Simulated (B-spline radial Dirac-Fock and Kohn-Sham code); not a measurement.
Md 3d3/2: cross section and angular parameters

System: the Md atom, [Rn] 5f13 7s2; threshold 4897.6 eV (orbital energy of the model). Method: Dirac-Hartree-Slater photoionisation with a Latter tail; cross sections with all multipoles, angular parameters from the dipole term and its interference with E2. Computed with a B-spline atomic structure program.

Input of the calculation (task.json; shells as n, l, electrons):

```json
{"items": [{
  "Z": 101,
  "q": 0,
  "cfg": [[1, 0, 2], [2, 0, 2], [2, 1, 6], [3, 0, 2], [3, 1, 6], [3, 2, 10], [4, 0, 2], [4, 1, 6], [4, 2, 10], [4, 3, 14], [5, 0, 2], [5, 1, 6], [5, 2, 10], [5, 3, 13], [6, 0, 2], [6, 1, 6], [7, 0, 2]],
  "A": 258,
  "rrms": 5.8921,
  "do": "xps",
  "hv": [54.0, 60, 80, 134.0, 137.0, 160.0, 253.0, 300, 309.0, 341.0, 362.0, 400, 420.0, 652.0, 1030.0, 1500.0, 1530.0, 2000, 2340.0, 2400.0, 2950.0, 3580.0, 3820.0, 4970.0, 5414.7, 7330.0, 8047.8, 8190.0, 8290.0, 12000]
}]}
```

Launch: `python xray2_run.py task.json out`

For linearly polarised light dσ/dΩ = σ/(4π) [1 + β P₂(cos θ) + (δ + γ cos²θ) sin θ cos φ], with θ from the polarisation vector and φ the angle between the beam and the projection of the electron momentum on the plane normal to the polarisation.

| hν (eV) | σ (kb) | β | γ | δ |
| --- | --- | --- | --- | --- |
| 4970 | 128 | 0.481 | -0.023 | 0.024 |
| 5414.7 | 102 | 0.494 | -0.314 | -0.067 |
| 7330 | ? | ? | ? | ? |
| 8047.8 | 33.7 | 1.150 | -0.046 | 0.093 |
| 8190 | 32.0 | 1.163 | -0.015 | 0.097 |
| 8290 | 30.9 | 1.172 | 0.008 | 0.099 |
| 12000 | 10.1 | 1.333 | 0.795 | 0.161 |

Question: Give the values at 7330 eV.

Answer: σ = 44.1 kb, β = 1.063, γ = -0.200, δ = 0.068.
